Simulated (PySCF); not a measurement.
Isomers of C5H6F4Si, mass 170.017 u with the commonest isotopes. Method: PBE0/pcSseg-1 in PySCF (dipole) on a GFN2-xTB geometry, gas phase. One conformer each, none proved a minimum here; rigid rotors.

Question: Order these by rotational constant C, largest first.
A. `[CH2:1]=[CH:2][Si@@H:3]1[CH2:4][C@:5]1([F:6])[C:7]([F:8])([F:9])[F:10]` with C1–C2–Si3–C4 -156°
B. `[F:1][CH2:2][C@@H:3]1[SiH2:4][C@H:5]1[C:6]([F:7])=[C:8]([F:9])[F:10]` with F1–C2–C3–Si4 -70°, Si4–C5–C6–F7 -137°
C. `[F:1][C@@H:2]([C:3]#[C:4][SiH3:5])[CH2:6][C:7]([F:8])([F:9])[F:10]` with F1–C2–C6–C7 167°
D. `F[C@@H]1C=CC[Si@H]1C(F)(F)F`
E. `[F:1][C:2]([F:3])=[C:4]([F:5])[C@@H:6]1[CH2:7][C@H:8]([F:9])[SiH2:10]1` with C2–C4–C6–C7 -128°, C4–C6–C7–C8 -138°, C6–C7–C8–F9 138°, C7–C8–Si10–C6 -14°, C4–C6–Si10–C8 133°
F. `[CH2:1]=[CH:2][Si@@H:3]1[CH2:4][C@@:5]1([F:6])[C:7]([F:8])([F:9])[F:10]` with C1–C2–Si3–C4 -148°

Answer: A (684.7 MHz), D (671.2 MHz), F (633.0 MHz), B (561.4 MHz), E (530.2 MHz), C (457.8 MHz).

Question: Order these by dipole moment, largest first.
A. `[CH2:1]=[CH:2][Si@@H:3]1[CH2:4][C@:5]1([F:6])[C:7]([F:8])([F:9])[F:10]` with C1–C2–Si3–C4 -156°
B. `[C@H]1(F)[Si@@H](CC=C1)C(F)(F)F`
C. `[F:1][CH2:2][C@@H:3]1[SiH2:4][C@H:5]1[C:6]([F:7])=[C:8]([F:9])[F:10]` with F1–C2–C3–Si4 -70°, Si4–C5–C6–F7 -137°
D. `[F:1][C@@H:2]([C:3]#[C:4][SiH3:5])[CH2:6][C:7]([F:8])([F:9])[F:10]` with F1–C2–C6–C7 167°
E. `[F:1][C:2]([F:3])=[C:4]([F:5])[C@@H:6]1[CH2:7][C@H:8]([F:9])[SiH2:10]1` with C2–C4–C6–C7 -128°, C4–C6–C7–C8 -138°, C6–C7–C8–F9 138°, C7–C8–Si10–C6 -14°, C4–C6–Si10–C8 133°

Answer: A (3.87 D), B (2.53 D), E (2.31 D), C (1.44 D), D (0.80 D).

Question: Order these by out-of-plane moment Σ m c² = (Ia + Ib − Ic)/2, largest first.
A. `[CH2:1]=[CH:2][Si@@H:3]1[CH2:4][C@@:5]1([F:6])[C:7]([F:8])([F:9])[F:10]` with C1–C2–Si3–C4 -148°
B. `[F:1][C@@H:2]([C:3]#[C:4][SiH3:5])[CH2:6][C:7]([F:8])([F:9])[F:10]` with F1–C2–C6–C7 167°
C. `[F:1][C:2]([F:3])=[C:4]([F:5])[C@@H:6]1[CH2:7][C@H:8]([F:9])[SiH2:10]1` with C2–C4–C6–C7 -128°, C4–C6–C7–C8 -138°, C6–C7–C8–F9 138°, C7–C8–Si10–C6 -14°, C4–C6–Si10–C8 133°
D. `F[C@@H]1C=CC[Si@H]1C(F)(F)F`
E. `[F:1][CH2:2][C@@H:3]1[SiH2:4][C@H:5]1[C:6]([F:7])=[C:8]([F:9])[F:10]` with F1–C2–C3–Si4 -70°, Si4–C5–C6–F7 -137°
F. `[CH2:1]=[CH:2][Si@@H:3]1[CH2:4][C@:5]1([F:6])[C:7]([F:8])([F:9])[F:10]` with C1–C2–Si3–C4 -156°

Answer: E (114.80 u·Å²), A (94.99 u·Å²), C (86.57 u·Å²), F (85.05 u·Å²), D (82.78 u·Å²), B (53.31 u·Å²).

| SMILES | point group | Ia (u·Å²) | Ib (u·Å²) | Ic (u·Å²) | κ | μa (D) | μb (D) | μc (D) |
| --- | --- | --- | --- | --- | --- | --- | --- | --- |
| F[C@@H](C#C[SiH3])CC(F)(F)F | C1 | 325.53 | 884.98 | 1103.90 | -0.79 | 0.71 | 0.00 | 0.36 |
| C=C[Si@@H]1C[C@]1(F)C(F)(F)F | C1 | 285.81 | 622.38 | 738.09 | -0.77 | 3.73 | 0.40 | 0.93 |
| FC(F)=C(F)[C@@H]1C[C@H](F)[SiH2]1 | C1 | 209.22 | 917.03 | 953.11 | -0.98 | 0.60 | 2.23 | 0.09 |
| FC[C@@H]1[SiH2][C@H]1C(F)=C(F)F | C1 | 271.61 | 858.22 | 900.23 | -0.96 | 0.93 | 0.36 | 1.04 |
| C=C[Si@@H]1C[C@@]1(F)C(F)(F)F | C1 | 223.69 | 764.68 | 798.39 | -0.97 | 3.70 | 1.07 | 0.91 |
| F[C@@H]1C=CC[Si@H]1C(F)(F)F | C1 | 281.25 | 637.24 | 752.94 | -0.78 | 1.45 | 2.05 | 0.29 |

Timing: 6 timed runs behind this (PBE0/pcSseg-1 NMR shielding; inputs of 16 atoms) needed 67 to 85 s of wall time each (median 77 s), on one thread of Arm Neoverse N1. The hosts were shared with other jobs, which can slow a run.
